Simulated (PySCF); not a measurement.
**TDDFT excited states: C3H5NS2Si**

Species: C3H5NS2Si.
Z-matrix (Å and degrees, PBE0-D3(BJ)/def2-SVP geometry), rows numbered from 1:
```
Si
S   1  2.1549
C   2  1.7733  1   97.28
C   3  1.4294  2  124.86  1   -89.68
N   4  1.3094  3  116.54  2  -177.81
S   5  1.6577  4  109.44  3     0.23
C   3  1.3766  2  125.29  1    93.09
H   1  1.4928  2  110.58  3   -62.42
H   1  1.4922  2  110.59  3    58.62
H   1  1.4912  2  105.62  3   178.19
H   4  1.0942  3  123.89  2     2.15
H   7  1.0900  3  127.58  2    -2.13
```

Method: TDDFT CAM-B3LYP/def2-SVPD, vertical, gas phase, core orbitals frozen in the response in PySCF 2.14.0, density-fitted response routines.

**Question.** List the vertical singlet excitations with oscillator strengths and describe the spectrum.

**Answer.** 

```csv
state,E (eV),λ (nm),f,|μ| (D),"main configurations (H = HOMO, L = LUMO)"
S1,5.29,234.6,0.0071,0.60,"H→L (49%), H-1→L (34%), H-3→L (12%)"
S2,5.46,227.1,0.154,2.73,"H-1→L (52%), H→L (39%)"
S3,5.89,210.5,0.0072,0.57,"H-3→L (28%), H→L+1 (21%), H-1→L+1 (18%)"
S4,6.08,204.0,0.0024,0.33,"H-3→L (43%), H→L+1 (9%)"
S5,6.14,201.8,0.0007,0.17,"H→L+2 (28%), H-1→L+2 (25%), H→L+3 (10%)"
S6,6.19,200.4,0.027,1.08,H-2→L (86%)
```

The lowest singlet comes at 235 nm (510 kJ/mol) in the ultraviolet; it is weak; its leading configuration is HOMO→LUMO (49%). The most intense listed level is S2 at 5.46 eV (227 nm, f = 0.154), 0.17 eV above S1. Löwdin shares by element: HOMO sulfur 56%, carbon 14% or more, silicon 7% (atoms not listed hold the other 22%); LUMO carbon 38% or more, sulfur 22% or more, nitrogen 18% (atoms not listed hold the other 21%). The oscillator strengths of these states sum to 0.199; summed over the whole spectrum of an exact calculation they would give the number of electrons, 76 (Thomas–Reiche–Kuhn). The listed states span 0.90 eV, and the widest gap between neighbours is 0.43 eV (S2 to S3). Weighted by f, the mean energy of these states is 5.58 eV. The window holds the lowest 6 singlets.

The run took about 70 s of CPU time (one thread, shared machine).

One conformer stands for the species.
